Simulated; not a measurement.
The same path of ClF3H2NTa + H2 (10 atoms, charge 0, multiplicity 1) was run twice with different band settings. Lost on the way: H9–H10. Made: Ta1–H9, N2–H10.

Computed with an electronic-structure code, RKS BHLYP-D4/def2-SVP.

Relaxed end points:

```xyz
10
Properties=species:S:1:pos:R:3
Ta -0.013 -0.359 0.131
N 1.923 -0.217 0.056
H 2.513 -0.188 0.875
H 2.444 -0.206 -0.809
F 0.205 -0.391 1.999
F 0.061 -0.434 -1.747
Cl -1.211 1.615 0.158
F -0.835 -2.035 0.181
H 1.543 3.100 -1.363
H 2.129 2.717 -1.086
```

```xyz
10
Properties=species:S:1:pos:R:3
Ta -0.087 0.448 -0.100
N 2.214 0.161 -0.216
H 2.445 -0.769 0.118
H 2.552 0.252 -1.167
F 0.313 1.117 1.614
F -0.017 -0.132 -1.890
Cl -2.293 1.101 -0.125
F 0.242 -1.330 0.502
H 0.682 1.915 -0.696
H 2.708 0.838 0.354
```

Common settings: movable images 7; climbing image yes; spring 5.0 eV/Å²; optimiser quadratic models (default); start path through a guess of the saddle point; iteration limit 60; end points relaxed.

| run | force threshold |
| --- | --- |
| 1 | 0.03 eV/Å |
| 2 | 0.5 eV/Å |

Question: What does each run give, and how far can it be trusted?

Answer: Run 1: converged after 18 iterations, highest image 1.166 eV above the first end. A vibrational analysis at the climbing image gives one clearly imaginary mode, 1436i cm⁻¹: a first-order saddle point.
Run 2: converged after 13 iterations, highest image 1.178 eV above the first end. The threshold of 0.5 eV/Å is loose, so the images may lie well off the minimum-energy path. The order of the point at the top wasn't checked.
The orbitals stay closed-shell, which can raise the energy where a bond breaks towards radicals; this wasn't checked here.

Wall times: BHLYP-D4/def2-SVP relaxation (2 runs, 10 atoms), 23 to 71 s each; BHLYP-D4/def2-SVP vibrational analysis, 91 s; BHLYP-D4/def2-SVP path search (2 runs, 10 atoms), 3.5 to 5.6 min each. They ran on 4 threads of AMD EPYC 7R43 (Zen 3). Launch command: `dft run input.yaml --threads 4 --pin off --max-ram 5120MiB --backend cpu --events-out ev --progress --plain --runs-dir out`. This isn't a like-for-like benchmark. The hosts were shared with other jobs. The program was a development build.
